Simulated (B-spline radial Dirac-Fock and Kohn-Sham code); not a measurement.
## Binding energies of Pa²⁺

System: the Pa²⁺ ion in the configuration 1s2 2s2 2p6 3s2 3p6 3d10 4s2 4p6 4d10 4f14 5s2 5p6 5d10 5f2 6s2 6p6 6d1, inside a Watson sphere of charge -2 and radius 1.6 Å (a model of the Madelung potential; inside it an electron's potential energy is raised by 18.0 eV); nuclear rms radius 5.6995 fm (A = 231).

Level of theory: Dirac-Fock ΔSCF + Breit + QED; a radial atomic solver. Correlation energy is missing from these numbers. Energies are counted from the vacuum level.

All terms are in eV, carry their sign (relaxation lowers the binding energy) and add up to the binding energy; ⟨r⟩ is the mean radius of the orbital in the initial state.

| subshell | −ε (Koopmans) | relaxation | Breit | self-energy | vacuum polarisation | binding energy | ⟨r⟩ (bohr) |
| --- | --- | --- | --- | --- | --- | --- | --- |
| 1s | 113411.0 | -106.19 | -461.89 | -326.50 | 80.28 | 112596.7 | 0.014 |
| 2s | 21279.2 | -64.68 | -56.89 | -52.94 | 12.52 | 21117.2 | 0.057 |
| 2p1/2 | 20483.7 | -70.42 | -94.14 | -4.32 | 1.39 | 20316.2 | 0.047 |
| 2p3/2 | 16854.0 | -64.56 | -50.72 | -4.81 | -0.38 | 16733.5 | 0.057 |
| 3s | 5433.5 | -37.69 | -11.13 | -12.44 | 2.92 | 5375.2 | 0.149 |
| 3p1/2 | 5073.1 | -39.26 | -18.86 | -1.32 | 0.36 | 5014.0 | 0.141 |
| 3p3/2 | 4230.5 | -36.03 | -9.42 | -1.26 | -0.12 | 4183.7 | 0.159 |
| 3d3/2 | 3660.6 | -39.70 | -8.22 | 0.81 | -0.13 | 3613.4 | 0.137 |
| 3d5/2 | 3490.0 | -38.63 | -5.38 | 0.37 | -0.12 | 3446.2 | 0.143 |
| 4s | 1418.5 | -18.75 | -2.48 | -3.28 | 0.78 | 1394.8 | 0.326 |
| 4p1/2 | 1255.6 | -18.88 | -4.34 | -0.28 | 0.09 | 1232.2 | 0.324 |
| 4p3/2 | 1034.4 | -17.18 | -1.82 | -0.27 | -0.04 | 1015.1 | 0.359 |
| 4d3/2 | 773.2 | -17.42 | -1.30 | 0.24 | -0.04 | 754.7 | 0.357 |
| 4d5/2 | 732.1 | -16.91 | -0.62 | 0.14 | -0.04 | 714.6 | 0.367 |
| 4f5/2 | 388.0 | -17.64 | 0.07 | 0.21 | -0.03 | 370.6 | 0.359 |
| 4f7/2 | 377.5 | -17.37 | 0.37 | 0.17 | -0.03 | 360.6 | 0.364 |
| 5s | 325.6 | -8.97 | -0.50 | -0.78 | 0.19 | 315.6 | 0.687 |
| 5p1/2 | 260.6 | -8.68 | -0.87 | -0.04 | 0.02 | 251.0 | 0.716 |
| 5p3/2 | 209.3 | -7.89 | -0.29 | -0.04 | -0.01 | 201.1 | 0.791 |
| 5d3/2 | 110.6 | -7.14 | -0.11 | 0.07 | -0.01 | 103.4 | 0.893 |
| 5d5/2 | 102.9 | -6.91 | 0.01 | 0.04 | -0.01 | 95.98 | 0.921 |
| 5f | 6.60 | -4.17 | 0.09 | 0.02 | 0.00 | 2.54 | 1.537 |
| 6s | 54.55 | -3.88 | -0.09 | -0.16 | 0.04 | 50.46 | 1.532 |
| 6p1/2 | 33.64 | -3.50 | -0.14 | -0.01 | 0.00 | 30.00 | 1.692 |
| 6p3/2 | 24.45 | -3.03 | -0.04 | 0.00 | 0.00 | 21.38 | 1.910 |
| 6d | 1.91 | -0.02 | 0.00 | 0.00 | 0.00 | 1.89 | 6.658 |

For the deepest level, K (1s), the Breit terms make up -0.410 % of the binding energy, QED -0.219 % and orbital relaxation -0.094 %.

Spin-orbit splittings: 2p 3582.6 eV, 3p 830.4 eV, 3d 167.1 eV, 4p 217.1 eV, 4d 40.04 eV, 4f 9.94 eV, 5p 49.92 eV, 5d 7.43 eV.

Values without a named source are computed, but for edge energies of neutral atoms, which are taken from tables.
